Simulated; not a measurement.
Spin polarisation of the 6p4 shell in Po. Start: [Hg] 6p(up 2, down 2); electrons of 6p are moved from spin down to spin up, other shells keep equal spins. Calculated with a radial shooting solver on a logarithmic mesh with Libxc functionals: scalar-relativistic Kohn-Sham, SCAN, spin-polarised, spherical densities, finite nucleus; meta-GGA in the generalised Kohn-Sham scheme; Fermi nuclear charge, rms radius of each element as measured or else 0.836 A^(1/3) + 0.57 fm.

moment (Bohr magnetons) = 0: E - E(0) (eV) 0.000; e(6p up) (eV) -5.808; e(6p down) (eV) -5.808; 6s down minus up (eV) 0.000; 5d down minus up (eV) 0.000
moment (Bohr magnetons) = 0.5: E - E(0) (eV) -0.070; e(6p up) (eV) -6.064; e(6p down) (eV) -5.505; 6s down minus up (eV) 0.565; 5d down minus up (eV) 0.020
moment (Bohr magnetons) = 1: E - E(0) (eV) -0.260; e(6p up) (eV) -6.239; e(6p down) (eV) -5.317; 6s down minus up (eV) 0.895; 5d down minus up (eV) 0.058
moment (Bohr magnetons) = 1.5: E - E(0) (eV) -0.527; e(6p up) (eV) -6.372; e(6p down) (eV) -5.163; 6s down minus up (eV) 1.128; 5d down minus up (eV) 0.103
moment (Bohr magnetons) = 2: E - E(0) (eV) -0.859; e(6p up) (eV) -6.481; e(6p down) (eV) -5.005; 6s down minus up (eV) 1.296; 5d down minus up (eV) 0.153

At moment 2 the spin-polarisation energy is -0.859 eV and the 6p exchange splitting 1.476 eV, that is 0.738 eV per Bohr magneton; E = -I m^2/4 would give I = 0.859 eV.

Run times: 5 timed runs behind this took 0.4 to 0.72 s of wall time each (median 0.51 s), on one thread (processor not recorded).
